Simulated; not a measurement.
Species: Rf3+. Configuration: [Hg] 5f14 6p5.75 7s1 6f0.25 (fractional occupations, a model configuration).

All-electron calculation, Dirac Kohn-Sham, PBEsol, spin-unpolarised, spherical densities, point nucleus; open shells fill j = l - 1/2 first. Program: a radial shooting solver on a logarithmic mesh with Libxc functionals.

Energy parts (hartree):
part                        energy
total                  -38767.9359
kinetic                 52019.8063
electron-nucleus      -104232.4217
Hartree                 14041.5754
exchange-correlation     -596.8959

Orbitals (lengths in bohr, moments of r in powers of bohr; <r^-3> diverges for s and p1/2; r(90%) holds 90 % of the orbital's charge):
[
 {"orbital": "1s1/2", "occ.": "2", "eigenvalue (hartree)": "-5797.826", "<r^-3>": "-", "<r>": "0.01119", "r(90%)": "0.0211", "small-component weight": "1.72e-01"},
 {"orbital": "2s1/2", "occ.": "2", "eigenvalue (hartree)": "-1138.327", "<r^-3>": "-", "<r>": "0.04610", "r(90%)": "0.0739", "small-component weight": "4.16e-02"},
 {"orbital": "2p1/2", "occ.": "2", "eigenvalue (hartree)": "-1100.824", "<r^-3>": "-", "<r>": "0.03660", "r(90%)": "0.0632", "small-component weight": "4.18e-02"},
 {"orbital": "2p3/2", "occ.": "4", "eigenvalue (hartree)": "-835.9786", "<r^-3>": "55680", "<r>": "0.04864", "r(90%)": "0.0792", "small-component weight": "3.32e-02"},
 {"orbital": "3s1/2", "occ.": "2", "eigenvalue (hartree)": "-298.8872", "<r^-3>": "-", "<r>": "0.1211", "r(90%)": "0.180", "small-component weight": "1.45e-02"},
 {"orbital": "3p1/2", "occ.": "2", "eigenvalue (hartree)": "-282.0632", "<r^-3>": "-", "<r>": "0.1130", "r(90%)": "0.172", "small-component weight": "1.45e-02"},
 {"orbital": "3p3/2", "occ.": "4", "eigenvalue (hartree)": "-219.0969", "<r^-3>": "14600", "<r>": "0.1345", "r(90%)": "0.202", "small-component weight": "1.19e-02"},
 {"orbital": "3d3/2", "occ.": "4", "eigenvalue (hartree)": "-194.2340", "<r^-3>": "2630", "<r>": "0.1151", "r(90%)": "0.179", "small-component weight": "1.18e-02"},
 {"orbital": "3d5/2", "occ.": "6", "eigenvalue (hartree)": "-182.5731", "<r^-3>": "1863", "<r>": "0.1211", "r(90%)": "0.187", "small-component weight": "1.12e-02"},
 {"orbital": "4s1/2", "occ.": "2", "eigenvalue (hartree)": "-82.23043", "<r^-3>": "-", "<r>": "0.2607", "r(90%)": "0.374", "small-component weight": "5.51e-03"},
 {"orbital": "4p1/2", "occ.": "2", "eigenvalue (hartree)": "-74.43461", "<r^-3>": "-", "<r>": "0.2575", "r(90%)": "0.374", "small-component weight": "5.40e-03"},
 {"orbital": "4p3/2", "occ.": "4", "eigenvalue (hartree)": "-57.03871", "<r^-3>": "4118", "<r>": "0.2978", "r(90%)": "0.429", "small-component weight": "4.42e-03"},
 {"orbital": "4d3/2", "occ.": "4", "eigenvalue (hartree)": "-45.23395", "<r^-3>": "715.1", "<r>": "0.2904", "r(90%)": "0.429", "small-component weight": "4.19e-03"},
 {"orbital": "4d5/2", "occ.": "6", "eigenvalue (hartree)": "-42.23431", "<r^-3>": "490.3", "<r>": "0.3017", "r(90%)": "0.445", "small-component weight": "3.98e-03"},
 {"orbital": "4f5/2", "occ.": "6", "eigenvalue (hartree)": "-26.67717", "<r^-3>": "129.6", "<r>": "0.2827", "r(90%)": "0.433", "small-component weight": "3.63e-03"},
 {"orbital": "4f7/2", "occ.": "8", "eigenvalue (hartree)": "-25.82479", "<r^-3>": "119.0", "<r>": "0.2880", "r(90%)": "0.440", "small-component weight": "3.54e-03"},
 {"orbital": "5s1/2", "occ.": "2", "eigenvalue (hartree)": "-20.33031", "<r^-3>": "-", "<r>": "0.5248", "r(90%)": "0.740", "small-component weight": "1.98e-03"},
 {"orbital": "5p1/2", "occ.": "2", "eigenvalue (hartree)": "-17.05238", "<r^-3>": "-", "<r>": "0.5388", "r(90%)": "0.765", "small-component weight": "1.86e-03"},
 {"orbital": "5p3/2", "occ.": "4", "eigenvalue (hartree)": "-12.38093", "<r^-3>": "1097", "<r>": "0.6225", "r(90%)": "0.884", "small-component weight": "1.48e-03"},
 {"orbital": "5d3/2", "occ.": "4", "eigenvalue (hartree)": "-7.71321", "<r^-3>": "165.9", "<r>": "0.6733", "r(90%)": "0.976", "small-component weight": "1.24e-03"},
 {"orbital": "5d5/2", "occ.": "6", "eigenvalue (hartree)": "-7.03385", "<r^-3>": "111.1", "<r>": "0.7010", "r(90%)": "1.02", "small-component weight": "1.16e-03"},
 {"orbital": "6s1/2", "occ.": "2", "eigenvalue (hartree)": "-3.95241", "<r^-3>": "-", "<r>": "1.137", "r(90%)": "1.61", "small-component weight": "4.98e-04"},
 {"orbital": "6p1/2", "occ.": "2", "eigenvalue (hartree)": "-2.93147", "<r^-3>": "-", "<r>": "1.247", "r(90%)": "1.79", "small-component weight": "4.10e-04"},
 {"orbital": "6p3/2", "occ.": "3.75", "eigenvalue (hartree)": "-2.15097", "<r^-3>": "171.0", "<r>": "1.497", "r(90%)": "2.15", "small-component weight": "2.83e-04"},
 {"orbital": "5f5/2", "occ.": "6", "eigenvalue (hartree)": "-1.80689", "<r^-3>": "17.66", "<r>": "0.9205", "r(90%)": "1.44", "small-component weight": "6.97e-04"},
 {"orbital": "5f7/2", "occ.": "8", "eigenvalue (hartree)": "-1.69618", "<r^-3>": "15.73", "<r>": "0.9477", "r(90%)": "1.49", "small-component weight": "6.63e-04"},
 {"orbital": "7s1/2", "occ.": "1", "eigenvalue (hartree)": "-1.06468", "<r^-3>": "-", "<r>": "2.669", "r(90%)": "3.77", "small-component weight": "9.52e-05"},
 {"orbital": "6f5/2", "occ.": "0.25", "eigenvalue (hartree)": "-0.39248", "<r^-3>": "0.4186", "<r>": "4.413", "r(90%)": "6.50", "small-component weight": "2.87e-05"},
 {"orbital": "6f7/2", "occ.": "0", "eigenvalue (hartree)": "-0.38984", "<r^-3>": "0.4058", "<r>": "4.461", "r(90%)": "6.56", "small-component weight": "2.89e-05"}
]

The highest occupied level is 6f5/2 at -10.680 eV. The density falls to 0.001 e/bohr^3 at r = 3.97 bohr. Summed over all electrons, <r^2> = 55.68 bohr^2, which gives a Langevin (diamagnetic) susceptibility term of -44.1 x 10^-6 cm^3/mol.

The calculation behind this took 0.26 s (wall time) on one thread (processor not recorded).
